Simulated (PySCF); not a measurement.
**Zero-point energy and free energy from harmonic frequencies**

System: C2H3O2, charge -1, singlet, the anion of acetic acid deprotonated at carbon, [CH2-]C(=O)OH (not acetate), at the geometry optimised at the base level. Level: HF/6-31G, frequencies in PySCF. Sums are taken with unrounded values, so a last digit can differ.

Electronic energy -227.082566 Eh; harmonic frequencies (cm⁻¹, unscaled): 487, 494, 599, 677, 709, 836, 907, 1115, 1300, 1385, 1595, 1828, 3325, 3409, 4013. At 298.15 K and 1 atm the ideal-gas enthalpy is -227.026098 Eh and the entropy 64.73 cal/(mol K).

Problem. Work out the zero-point energy, the thermal part of the enthalpy and the Gibbs energy.

Solution. The frequencies add up to 22680 cm⁻¹; half of that over 219474.6 cm⁻¹/Eh is 0.05167 Eh = 32.42 kcal/mol (the program: 32.42). H - E - ZPE = 3.01 kcal/mol comes from translation, rotation, pV and thermally filled vibrations (RT = 0.592 kcal/mol). TS = 298.15 × 64.73/1000 = 19.30 kcal/mol = 0.03076 Eh, so G = H - TS = -227.05685 Eh.
